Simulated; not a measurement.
Input:

Input:
```yaml
crystal:
  periodic: [false, false, false]
  atoms:
    - {symbol: W, position_ang: [0.03912518, -0.01282985, -0.00865191]}
    - {symbol: O, position_ang: [1.61331285, -0.52903435, -0.35675858]}
    - {symbol: F, position_ang: [-0.76242127, -0.35617808, 1.67128614]}
    - {symbol: F, position_ang: [-0.99333055, 0.93192074, -1.28302944]}
basis:
  gaussian:
    orbitals: def2-TZVPD
hamiltonian:
  xc: {name: CAM-B3LYP}
magnetization: {spin_polarized: true, initial_magnetization: 2}
output: {forces: true}
```

Question: Predict the final energy.

Answer: -342.13682 Eh (CAM-B3LYP/def2-TZVPD). The basis has 163 functions.

The spin state was set by rule; other spins were not relaxed.
